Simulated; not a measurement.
Reaction (substitution at a C–Al bond): `[OH][AlH][CH2]S` + NH₃ → `NCS` + `[OH][AlH2]`

Calculated with an electronic-structure code (gas phase, PBE0-D4/def2-TZVP geometries, no zero-point term in ΔE). CCSD(T)/CBS adds triple-zeta CCSD(T) − MP2 to the extrapolated MP2 energy (def2 sets, frozen cores). This one scheme is used for every species. Functionals use def2-TZVPP. HSE06 is defined as in plane-wave codes. Each species was taken in one conformer, which may not be the lowest.

```
       level  ΔE (kJ/mol)
    HSE06-D4         80.4
    BHLYP-D4         79.1
     r2SCAN0         82.6
MP2/def2-SVP         66.9
```

**Question.** What does CCSD(T)/CBS give? (Estimate.)

**Answer.** The program gave: +82.8 kJ/mol. The listed levels differ from it by -2.4, -3.7, -0.2, -15.9 kJ/mol.

Largest T1 diagnostic among the species: 0.012.

The D4 term adds +3.4 kJ/mol with B3LYP and +2.0 kJ/mol with PBE0; it sums over pairs of atoms, weighted by their polarisabilities, and B3LYP, whose exchange is more repulsive, gets the larger term. Leaving LDA and LC-ωPBE aside and taking each functional with its dispersion term where it has one, the values, not all of them listed here, spread over 10.1 kJ/mol, from B97M-V to r2SCANh-D4.

B3LYP here is the variant with VWN-RPA as its local correlation; programs differ in this.

CCSD(T)/CBS has its own doubt, a few kJ/mol and more with outer-core shells, so smaller differences from it don't rank the levels.

Wall times of runs on species here (4 to 9 atoms): CCSD(T)/def2-SVP single point (4 runs), 0.51 to 3.1 s each; BHLYP-D4/def2-TZVPP single point (4 runs), 0.86 to 3.9 s each; B97M-V/def2-TZVPP single point (4 runs), 1.2 to 13 s each; PBE0-D4/def2-TZVP vibrational analysis (4 runs), 7.5 s to 2.5 min each. They ran on 2 threads of various AMD EPYC and Arm Neoverse processors (where recorded). Some hosts were shared with other jobs. The program was a development build.
